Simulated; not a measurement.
Sn I, 50 electrons, occupied as [Kr] 4d10 5s2 5p2 (the NIST ground configuration).

Calculated with a radial shooting solver on a logarithmic mesh with Libxc functionals: Dirac Kohn-Sham, SOGGA, spin-unpolarised, spherical densities, point nucleus; open shells fill j = l - 1/2 first.

Energy parts (eV):
part                       energy
total                 -168054.758
kinetic                176956.973
electron-nucleus      -408066.984
Hartree                 67465.418
exchange-correlation    -4410.164

Orbitals (lengths in bohr, moments of r in powers of bohr; r(max) is where P^2 peaks):
[
 {"orbital": "1s1/2", "occ.": "2", "eigenvalue (eV)": "-28979.24", "r(max)": "0.01878", "<1/r>": "53.07", "small-component weight": "3.37e-02"},
 {"orbital": "2s1/2", "occ.": "2", "eigenvalue (eV)": "-4373.297", "r(max)": "0.1063", "<1/r>": "12.31", "small-component weight": "7.13e-03"},
 {"orbital": "2p1/2", "occ.": "2", "eigenvalue (eV)": "-4085.552", "r(max)": "0.08181", "<1/r>": "12.29", "small-component weight": "7.16e-03"},
 {"orbital": "2p3/2", "occ.": "4", "eigenvalue (eV)": "-3855.098", "r(max)": "0.08633", "<1/r>": "11.44", "small-component weight": "6.83e-03"},
 {"orbital": "3s1/2", "occ.": "2", "eigenvalue (eV)": "-843.3720", "r(max)": "0.3079", "<1/r>": "4.349", "small-component weight": "2.06e-03"},
 {"orbital": "3p1/2", "occ.": "2", "eigenvalue (eV)": "-726.4671", "r(max)": "0.2942", "<1/r>": "4.258", "small-component weight": "2.01e-03"},
 {"orbital": "3p3/2", "occ.": "4", "eigenvalue (eV)": "-684.3865", "r(max)": "0.3045", "<1/r>": "4.051", "small-component weight": "1.92e-03"},
 {"orbital": "3d3/2", "occ.": "4", "eigenvalue (eV)": "-477.5913", "r(max)": "0.2493", "<1/r>": "3.898", "small-component weight": "1.80e-03"},
 {"orbital": "3d5/2", "occ.": "6", "eigenvalue (eV)": "-468.9026", "r(max)": "0.2522", "<1/r>": "3.844", "small-component weight": "1.78e-03"},
 {"orbital": "4s1/2", "occ.": "2", "eigenvalue (eV)": "-133.2204", "r(max)": "0.7458", "<1/r>": "1.707", "small-component weight": "5.57e-04"},
 {"orbital": "4p1/2", "occ.": "2", "eigenvalue (eV)": "-94.3410", "r(max)": "0.7718", "<1/r>": "1.590", "small-component weight": "4.96e-04"},
 {"orbital": "4p3/2", "occ.": "4", "eigenvalue (eV)": "-86.7522", "r(max)": "0.7966", "<1/r>": "1.522", "small-component weight": "4.69e-04"},
 {"orbital": "4d3/2", "occ.": "4", "eigenvalue (eV)": "-25.9846", "r(max)": "0.8819", "<1/r>": "1.227", "small-component weight": "3.22e-04"},
 {"orbital": "4d5/2", "occ.": "6", "eigenvalue (eV)": "-24.9425", "r(max)": "0.8916", "<1/r>": "1.209", "small-component weight": "3.14e-04"},
 {"orbital": "5s1/2", "occ.": "2", "eigenvalue (eV)": "-10.2626", "r(max)": "2.018", "<1/r>": "0.5383", "small-component weight": "7.10e-05"},
 {"orbital": "5p1/2", "occ.": "2", "eigenvalue (eV)": "-3.7561", "r(max)": "2.492", "<1/r>": "0.4083", "small-component weight": "3.99e-05"},
 {"orbital": "5p3/2", "occ.": "0", "eigenvalue (eV)": "-3.3144", "r(max)": "2.609", "<1/r>": "0.3874", "small-component weight": "3.60e-05"}
]

The highest occupied level is 5p1/2 at -3.756 eV. Summed over all electrons, <r^2> = 60.28 bohr^2, which gives a Langevin (diamagnetic) susceptibility term of -47.7 x 10^-6 cm^3/mol. The density falls to 0.001 e/bohr^3 at r = 4.68 bohr.

Timing: the run behind this took 0.12 s of wall time on one thread (processor not recorded).
